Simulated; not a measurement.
C₃H₇BSi, SMILES `C=CB1C[SiH2]1`, relaxed with RKS PBE0-D4/def2-TZVP from a PBE-D4/def2-SVP geometry. The force threshold is 0.005 eV/Å; the program also tests the step.

The species carries charge 0 and has multiplicity 1.

Start:

```xyz
12

C    -0.566   -1.395    1.810
C    -1.082   -0.526    0.907
B    -0.196    0.418    0.076
C    -0.308    1.209   -1.209
Si    1.512    0.371   -0.858
H     0.525   -1.461    1.963
H    -1.196   -2.065    2.422
H    -2.184   -0.486    0.798
H     0.157    2.209   -1.312
H    -1.120    1.068   -1.948
H     2.475    1.506   -1.043
H     1.981   -0.849   -1.606
```

```
        step  energy (eV)  largest force (eV/Å)  largest move (Å)
           1  -11770.2175                 0.627             0.000
           2  -11770.2696                 0.240             0.034
           3  -11770.2717                 0.244             0.037
           4  -11770.2738                 0.310             0.121
           5  -11770.2782                 0.113             0.066
           6  -11770.2786                 0.054             0.014
           7  -11770.2788                 0.018             0.006
8 (rejected)  -11770.2788                 0.041             0.011
           9  -11770.2789                 0.007             0.005
          10  -11770.2790                 0.013             0.014
          11  -11770.2790                 0.009             0.006
          12  -11770.2790                 0.005             0.002
```

End:

```xyz
12

C    -0.572   -1.383    1.796
C    -1.077   -0.511    0.917
B    -0.177    0.388    0.070
C    -0.289    1.169   -1.216
Si    1.492    0.385   -0.898
H     0.503   -1.473    1.926
H    -1.197   -2.026    2.409
H    -2.162   -0.445    0.827
H     0.120    2.182   -1.270
H    -1.086    1.027   -1.943
H     2.459    1.503   -0.995
H     1.986   -0.815   -1.623
```

It took 40 s on 4 threads of an Arm Neoverse V2 on a shared host, with 0.51 GiB of host memory at the peak.
